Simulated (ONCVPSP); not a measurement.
palladium: excitation energies, all-electron against ONCV

* Element: Pd
* Generator: ONCVPSP 4.0.1
* Type: optimised norm-conserving Vanderbilt (ONCV)
* Functional: Wu-Cohen
* Relativity: fully relativistic
* Frozen core: [Ar] 3d10
* Valence charge: 18
* Reference configuration: 4s2 4p6 4d10
* Partial waves: 4s: rc 1.60 bohr, ncon 4, nbas 7, qcut 9.9 1/bohr, 2 projectors, debl 2.1 Ha; 4p: rc 1.70 bohr, ncon 4, nbas 7, qcut 9.4 1/bohr, 2 projectors, debl 0.8 Ha; 4d: rc 2.10 bohr, ncon 4, nbas 8, qcut 7.3 1/bohr, 2 projectors, debl 0.3 Ha
* Local potential: polynomial inside 1.15 bohr (lpopt 5, dvloc0 1 Ha)
* Core correction: Teter function, fcfact 4, rcfact 1.55

Open shells are filled in proportion to 2j + 1.

In the s channel the program set the typed energies aside and used -3.132, 0.250 Ha. In the p channel the program set the typed energies aside and used -1.828, 0.250 Ha (j = l + 1/2; the other j can differ).

Energies are relative to the spin-unpolarised reference configuration 4s2 4p6 4d10; without spin polarisation the order of configurations can differ from experiment. Not all tests gave a result: 1 of 4 tests not solved or not reliable.

```
valence configuration  charge  ΔE all-electron (eV)  error AE − PS (meV)
          4s2 4p6 4d9      +1                 9.125                 +2.3
          4s2 4p6 4d8      +2                29.954                  +24
      4s2 4p6 4d8 5s1      +1                13.686                  +32
```

Levels in the configuration 4s2 4p6 4d8 5s1:

```tsv
level	all-electron (eV)	pseudo (eV)
4s j=1/2	-100.880	-100.784
4p j=3/2	-65.109	-65.054
4p j=1/2	-69.645	-69.578
4d j=5/2	-17.787	-17.744
4d j=3/2	-18.303	-18.256
5s j=1/2	-12.480	-12.489
```

The ONCVPSP run behind this took 9.4 s of wall time on one thread (processor not recorded).
